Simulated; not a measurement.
Isolated molecules relaxed with PBE0-D4/def2-TZVP; ΔE leaves out vibrations. CCSD(T)/CBS is the MP2 limit (def2-TZVPP, def2-QZVPP) plus CCSD(T) − MP2 in def2-TZVPP, frozen cores. Elements past krypton have def2 core potentials. For In, W outer-core shells are correlated without core-valence functions, which leaves a few kJ/mol of doubt a bond. One conformer a species, not always the lowest.

Consider the redistribution: `[CH3][W](=[O])(=[O])[F]` + `C[N](C)[InH][SH]` → `C[N](C)[W](=[O])(=[O])[F]` + `[CH3][InH][SH]`.

| species | MP2/def2-TZVPP energy (Eh) |
| --- | --- |
| `[CH3][W](=[O])(=[O])[F]` | -356.84912 |
| `C[N](C)[InH][SH]` | -722.69807 |
| `C[N](C)[W](=[O])(=[O])[F]` | -451.35567 |
| `[CH3][InH][SH]` | -628.22322 |

(1) Work out ΔE.

Largest T1 diagnostic among the species: 0.023, so the coupled-cluster value is less sure than usual.

## Answers

(1) ΔE = (-451.35567) + (-628.22322) − (-356.84912) − (-722.69807) = -0.03170 Eh = -0.86 eV. CCSD(T)/CBS gives -0.75 eV.

Wall-clock times of runs on species here: PBE0-D4/def2-TZVP vibrational analysis (3 runs), 67 s to 2.3 min each. They ran on 2 to 4 threads of AMD EPYC 7R13 or Intel Xeon Platinum 8488C (where recorded), plus one NVIDIA H100 GPU for one of the runs. Some shared hosts and GPUs; development build.
